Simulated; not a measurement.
Task: All-electron calculation, scalar-relativistic Kohn-Sham, LDA (Slater exchange, Perdew-Wang correlation), spin-unpolarised, spherical densities, finite nucleus; Fermi nuclear charge, rms radius of each element as measured or else 0.836 A^(1/3) + 0.57 fm. Program: a radial shooting solver on a logarithmic mesh with Libxc functionals. Response by self-consistent Sternheimer equations with the Hartree and adiabatic LDA kernel, the relativistic mass of each level held fixed and spin-orbit coupling left out. For heavy and open-shell atoms this level of theory can miss by tens of per cent. Estimate the static dipole polarisabilities of Sm+ ([Xe] 4f6 6s1) and Rf+ ([Rn] 5f14 6d1 7s2) and the C6 coefficients of the three pairs.

Result: alpha = 75.08 and 44.13 bohr^3; C6 = 662.0 (Sm+-Sm+), 530.2 (Sm+-Rf+), 460.5 (Rf+-Rf+) hartree bohr^6.

Cost: of two timed runs behind this, the shorter needed 1 s of wall time and the longer 1.2 s, on one thread (processor not recorded).
